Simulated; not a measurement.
Reaction (isomerisation): `FC1=NC[Se]1` → `FC1([SeH])C=N1`

Isolated molecules relaxed with PBE0-D4/def2-TZVP; ΔE leaves out vibrations. CBS: MP2 limit from def2 TZ/QZ plus the TZ coupled-cluster correction, frozen cores. DFT in def2-TZVPP. B3LYP here is the variant with VWN-RPA as its local correlation; programs differ in this. For Se outer-core shells are correlated without core-valence functions, which leaves a few kJ/mol of doubt a bond. Scalar relativity is left out up to krypton. One conformer a species, not always the lowest.

```
             level  ΔE (kJ/mol)  difference from CCSD(T)/CBS
           PBE0-D4        121.4                          4.7
               PBE        122.1                          5.4
             B3LYP        115.2                         -1.5
           r2SCANh        119.3                          2.6
           LC-ωPBE        108.7                         -8.0
       HF/def2-SVP         96.2                        -20.5
     CCSD/def2-SVP         96.9                        -19.8
    MP2/def2-TZVPP        121.8                          5.1
     HF/def2-QZVPP        105.2                        -11.5
SCS-MP2/def2-QZVPP        115.6                         -1.1
       CCSD(T)/CBS        116.7                            0
```

Largest T1 diagnostic among the species: 0.013.

At CCSD(T), def2-SVP lies −16.8 kJ/mol from the extrapolated value and def2-TZVPP +1.9 kJ/mol. Leaving LDA and LC-ωPBE aside and taking each functional with its dispersion term where it has one, the values, not all of them listed here, spread over 14.5 kJ/mol, from ωB97X-V to PBE-QIDH. LDA lies +10.2 kJ/mol from PBE without D4.

CCSD(T)/CBS has its own doubt, a few kJ/mol and more with outer-core shells, so smaller differences from it don't rank the levels.

Wall times of runs on species here (7 atoms): LC-wPBE/def2-TZVPP single point (2 runs), 1.9 to 3 s each; PBE0-D4/def2-TZVPP single point (2 runs), 2.3 to 3.1 s each; wB97X-V/def2-TZVPP single point (2 runs), 6 to 7 s each; MP2/def2-QZVPP single point (2 runs), 16 to 25 s each; CCSD(T)/def2-TZVPP single point (2 runs), 94 to 95 s each; PBE0-D4/def2-TZVP vibrational analysis (2 runs), 86 s to 2.1 min each. They ran on 4 threads of Arm Neoverse V1 or Intel Xeon Platinum 8488C (where recorded). Some hosts were shared, and the program was a development build.
